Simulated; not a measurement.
Calculated with an electronic-structure code (gas phase, PBE0-D4/def2-TZVP geometries, no zero-point term in ΔE). CCSD(T)/CBS adds triple-zeta CCSD(T) − MP2 to the extrapolated MP2 energy (def2 sets, frozen cores). This one scheme is used for every species, atoms too. For atomizations the MP2-based limit and the directly extrapolated one differ by several kJ/mol either way, and by 10 to 25 for some Ge, Se and Sn compounds, so smaller differences from it don't rank the levels. No spin–orbit coupling; open shells (•) take unrestricted orbitals. Spin–orbit coupling would lower the free atoms: a little for B, C, O, S, Si. Each species was taken in one conformer, which may not be the lowest.

Reaction (atomization): `O[SiH]1CB(S)N1` → B• + C• + 6 H• + N• + O• + S• + Si•

`O[SiH]1CB(S)N1`:

Cartesian coordinates in Å:
```
O -1.123 1.459 1.688
Si -0.868 0.776 0.217
C -0.387 -1.020 0.159
B 0.940 -0.409 -0.491
S 2.388 -1.208 -1.226
N 0.734 0.992 -0.413
H -1.869 2.053 1.774
H -1.945 1.256 -0.693
H -0.230 -1.477 1.138
H -0.965 -1.703 -0.465
H 2.001 -2.467 -0.977
H 1.325 1.749 -0.711
```

```
         level  ΔE (kJ/mol)
 CCSD/def2-SVP       4320.4
CCSD/CBS(def2)       4614.8
```

What does CCSD(T)/CBS give? (Estimate.)

The program gave: +4692.1 kJ/mol. The listed levels differ from it by -371.7, -77.3 kJ/mol.

Largest T1 diagnostic among the species: 0.014.

The D4 term adds +50.0 kJ/mol with B3LYP and +26.3 kJ/mol with PBE0; it sums over pairs of atoms, weighted by their polarisabilities, and B3LYP, whose exchange is more repulsive, gets the larger term. In def2-TZVPP, CCSD(T) changes the Hartree–Fock value by +1168.4 kJ/mol (the triples alone add +77.3 kJ/mol) and MP2 changes it by +1276.9 kJ/mol; breaking electron pairs costs correlation energy, which Hartree–Fock lacks. From r2SCAN to r2SCAN0 (25 % exact exchange), in def2-TZVPP and without D4, ΔE moves by −76.3 kJ/mol: exact exchange takes away binding that semilocal exchange gives to molecules.

B3LYP here is the variant with VWN-RPA as its local correlation; programs differ in this.

Wall times of runs on species here (12 atoms): PBE0-D4/def2-TZVPP single point, 1.8 s; CCSD(T)/def2-SVP single point, 3.2 s; PBE0-D4/def2-TZVP relaxation, 18 s; PBE0-D4/def2-TZVP vibrational analysis, 90 s; CCSD(T)/def2-TZVPP single point, 99 s. They ran on 4 threads of AMD EPYC 9R45. The hosts were shared, so the times are rough. The program was a development build.
